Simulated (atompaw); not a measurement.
## An all-electron radial function and its pseudo partner (Es)

Columns: radius, all-electron u(r) and pseudo u(r) of the 6d shell (level -1.21 eV) of einsteinium in the configuration [Xe] 4f14 5d10 5f10.5 6s2 6p6 6d0.5 7s2 7p0; PBE, scalar-relativistic, PAW (atompaw) scheme, atompaw 4.2.0.5.

```
r (bohr)  all-electron  pseudo
   0.115       -0.0588  0.0003
   0.231        0.1429  0.0026
   0.346        0.0359  0.0087
   0.462       -0.1408  0.0201
   0.577       -0.2203  0.0378
   0.692       -0.1971  0.0623
   0.808       -0.1111  0.0940
   0.923       -0.0015  0.1318
   1.038        0.1093  0.1748
   1.154        0.2107  0.2220
   1.269        0.2960  0.2708
   1.385        0.3663  0.3202
   1.500        0.4213  0.3673
   1.615        0.4635  0.4108
   1.731        0.4950  0.4496
   1.846        0.5173  0.4819
   1.962        0.5323  0.5075
   2.077        0.5413  0.5259
   2.192        0.5457  0.5376
   2.308        0.5464  0.5434
   2.423        0.5443  0.5440
   2.538        0.5399  0.5407
   2.654        0.5338  0.5346
   2.769        0.5264  0.5269
   2.885        0.5180  0.5181
   3.000        0.5089  0.5089
```

Q: How many radial nodes do the two functions have?

A: The all-electron 6d function has n − l − 1 = 3; the pseudo-wave has 0, since the states of the same l below it are removed with the core.

Q: Is the pseudo-wave norm-conserving?

A: No, it belongs to a PAW set: the norm inside the radius is not constrained, and the difference is carried by the augmentation charge.

Timing: the atompaw run behind this took 9.8 s of wall time on one thread (processor not recorded).
